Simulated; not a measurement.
Reaction (formal exchange of groups at the Si–F bond): `F[SiH2][SeH]` + `N=CO` → `N=C(O)[SiH2][SeH]` + H–F

Program: an electronic-structure code. Geometries: PBE0-D4/def2-TZVP. ΔE: electronic, gas phase. CCSD(T)/CBS adds triple-zeta CCSD(T) − MP2 to the extrapolated MP2 energy (def2 sets, frozen cores). This one scheme is used for every species. Functionals use def2-TZVPP. For Se outer-core shells are correlated without core-valence functions, which leaves a few kJ/mol of doubt a bond. Scalar relativity is left out up to krypton. One conformer a species, not always the lowest.

**Question.** Is it downhill or uphill in electronic energy at CCSD(T)/CBS, and by how much? (An estimate is asked.)

**Answer.** Computed: Uphill: ΔE = +157.1 kJ/mol.

**Question.** What do these levels give: B2PLYP, PBE, CCSD(T)/def2-TZVPP, HF/def2-QZVPP, MP2/def2-QZVPP, CCSD/CBS(def2)? (An estimate is asked.)

**Answer.** The calculation gave: B2PLYP 167.7, PBE 155.4, CCSD(T)/def2-TZVPP 157.0, HF/def2-QZVPP 190.9, MP2/def2-QZVPP 157.6, CCSD/CBS(def2) 162.3 kJ/mol.

Largest T1 diagnostic among the species: 0.014.

The D4 term adds −11.4 kJ/mol with B3LYP and −6.5 kJ/mol with PBE0; it sums over pairs of atoms, weighted by their polarisabilities, and B3LYP, whose exchange is more repulsive, gets the larger term. In def2-TZVPP, CCSD(T) changes the Hartree–Fock value by −31.5 kJ/mol (the triples alone add −5.2 kJ/mol) and MP2 changes it by −31.8 kJ/mol. From PBE to PBE0 (25 % exact exchange), in def2-TZVPP and without D4, ΔE moves by +3.9 kJ/mol.

B3LYP here is the variant with VWN-RPA as its local correlation; programs differ in this.

Wall times of runs on species here (2 to 10 atoms): PBE0-D4/def2-TZVPP single point (4 runs), 0.15 to 4.3 s each on 2 to 4 threads; PBE0-D4/def2-TZVP vibrational analysis (3 runs), 1.2 to 82 s each on 2 threads; MP2/def2-QZVPP single point (2 runs), 21 to 34 s each on 2 to 4 threads; CCSD(T)/def2-QZVPP single point (2 runs), 0.75 s to 9.2 min each on 2 threads. They ran on Arm Neoverse V1 or Arm Neoverse V2 (where recorded). Some hosts were shared with other jobs. The program was a development build.
